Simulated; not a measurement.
Values are calculated unless marked as measured or tabulated.
At, 85 electrons, occupied as [Xe] 4f13.5 5d9.5 6s2 6p6 (fractional occupations, a model configuration).

Level of theory: scalar-relativistic Kohn-Sham, PBE, spin-polarised, spherical densities, finite nucleus; open shells are filled with parallel spins first (spin-orbit coupling, left out, can overturn this in heavy ions); Fermi nuclear charge, rms radius 5.5391 fm (a radial shooting solver on a logarithmic mesh with Libxc functionals).

Energy parts (hartree):
part                       energy
total                 -22855.7249
kinetic                26093.6785
electron-nucleus      -57219.1064
Hartree                 8679.8923
exchange-correlation    -410.1893

Orbitals (lengths in bohr, moments of r in powers of bohr; r(max) is where P^2 peaks):
\begin{tabular}{lrrrrr}
orbital & occ. & eigenvalue (hartree) & r(max) & <r^2> & <r^4> \\ \hline
1s up & 1 & -3523.226 & 0.009303 & 0.0003253 & 2.954e-07 \\
1s down & 1 & -3523.226 & 0.009303 & 0.0003253 & 2.954e-07 \\
2s up & 1 & -639.2723 & 0.05433 & 0.004911 & 0.00004198 \\
2s down & 1 & -639.2690 & 0.05433 & 0.004911 & 0.00004198 \\
2p up & 3 & -544.0228 & 0.04556 & 0.004237 & 0.00003570 \\
2p down & 3 & -544.0200 & 0.04556 & 0.004237 & 0.00003570 \\
3s up & 1 & -156.4661 & 0.1533 & 0.03151 & 0.001496 \\
3s down & 1 & -156.4479 & 0.1533 & 0.03151 & 0.001495 \\
3p up & 3 & -129.4279 & 0.1542 & 0.03294 & 0.001698 \\
3p down & 3 & -129.4089 & 0.1542 & 0.03293 & 0.001697 \\
3d up & 5 & -103.0464 & 0.1257 & 0.02731 & 0.001304 \\
3d down & 5 & -103.0308 & 0.1257 & 0.02731 & 0.001303 \\
4s up & 1 & -37.26008 & 0.3433 & 0.1485 & 0.03165 \\
4s down & 1 & -37.23045 & 0.3433 & 0.1485 & 0.03167 \\
4p up & 3 & -28.38371 & 0.3633 & 0.1707 & 0.04271 \\
4p down & 3 & -28.35567 & 0.3633 & 0.1707 & 0.04273 \\
4d up & 5 & -18.48874 & 0.3679 & 0.1891 & 0.05572 \\
4d down & 5 & -18.46101 & 0.3679 & 0.1892 & 0.05575 \\
4f up & 7 & -7.67778 & 0.3264 & 0.2035 & 0.07743 \\
4f down & 6.5 & -7.64815 & 0.3265 & 0.2037 & 0.07757 \\
5s up & 1 & -7.16906 & 0.7328 & 0.6854 & 0.6662 \\
5s down & 1 & -7.14775 & 0.7328 & 0.6856 & 0.6667 \\
5p up & 3 & -4.57522 & 0.8140 & 0.8799 & 1.126 \\
5p down & 3 & -4.55445 & 0.8140 & 0.8805 & 1.128 \\
5d up & 5 & -1.67251 & 0.9502 & 1.367 & 2.978 \\
5d down & 4.5 & -1.65409 & 0.9506 & 1.372 & 3.005 \\
6s up & 1 & -0.78772 & 1.673 & 4.023 & 24.33 \\
6s down & 1 & -0.78142 & 1.677 & 4.047 & 24.64 \\
6p up & 3 & -0.28307 & 2.087 & 7.164 & 84.87 \\
6p down & 3 & -0.28059 & 2.093 & 7.218 & 86.20 \\
\end{tabular}

The highest occupied level is 6p down at -7.635 eV. The density falls to 0.001 e/bohr^3 at r = 4.60 bohr. The spin density at the nucleus is 0.726 e/bohr^3 (1s -0.096, 2s -1.762, 3s -8.122, 4s 5.064, 5s 0.527, 6s 5.115). The electron density at the nucleus is 3.807e+06 e/bohr^3 (large components only). Spin moment in Bohr magnetons: 1. Summed over all electrons, <r^2> = 77.41 bohr^2, which gives a Langevin (diamagnetic) susceptibility term of -61.3 x 10^-6 cm^3/mol.

Time and hardware: the run behind this took 0.28 s on one thread (processor not recorded).
